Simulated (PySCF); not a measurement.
# C₆ coefficients of unlike pairs at UHF

Calculated with PySCF 2.14 from the dipole response of each species, C₆(A,B) = (3/π) ∫ α_A(iu) α_B(iu) du, in atomic units, from isotropic polarisabilities. For ions this is the dispersion term alone; charge-induced terms of lower order in 1/R come first.

| species | configuration | basis | relativity | α (bohr³) | C₆ (like pair) |
| --- | --- | --- | --- | --- | --- |
| Cs | [Xe] 6s1 (2S) | aug-cc-pwCVTZ-X2C (11s10p8d4f) | spin-free X2C | 661.9 | 14030 |
| Ti⁺ | [Ar] 3d2 4s1 (4F) | aug-cc-pVDZ-DK (7s6p4d2f) | spin-free X2C | 62.05 | 419.3 |
| P | [Ne] 3s2 3p3 (4S) | aug-cc-pV(T+d)Z with one added diffuse shell each of s, p, d, f type (7s6p5d3f) | none | 25.48 | 188.5 |
| Rn | [Rn] (1S) | aug-cc-pwCVTZ-DK3 with one added diffuse shell each of s, d, f type (12s10p9d6f1g) | spin-free X2C | 32.77 | 400.3 |

(1) Estimate C₆ for P with Cs.

No spin-orbit coupling is included.

The other pairs:

| pair | C₆ |
| --- | --- |
| Rn, P | 271.6 |
| P, Ti⁺ | 257.4 |
| Ti⁺, Cs | 2080 |
| Rn, Ti⁺ | 356.8 |
| Rn, Cs | 1414 |

## Answers

(1) The integral gives 1056. The combination rule 2 C_A C_B / (C_A α_B/α_A + C_B α_A/α_B) gives 972.9 and the geometric mean 1627.
